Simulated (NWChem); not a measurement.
```tsv
	SMILES	formula	geometry optimised at
A	[PH2][GeH3]	GePH5	PBE-D3(BJ)/def2-SVP
B	[S](C)[Au]<-[NH3]	CH6AuNS	PBE0/def2-SVP
C	C#CB(Cl)C#C	C4H2BCl	PBE-D3(BJ)/def2-SVP
D	CB(S)C	C2H7BS	PBE0/def2-SVP
```

### Question
Rank by dipole moment, lowest first, as NWChem gives it at PW6B95/def2-SVP; def2 core potentials past Kr. Flexible species stand in one conformer each, which need not be the lowest.

### Answer
A (0.74 D), D (1.15 D), C (1.65 D), B (7.43 D)
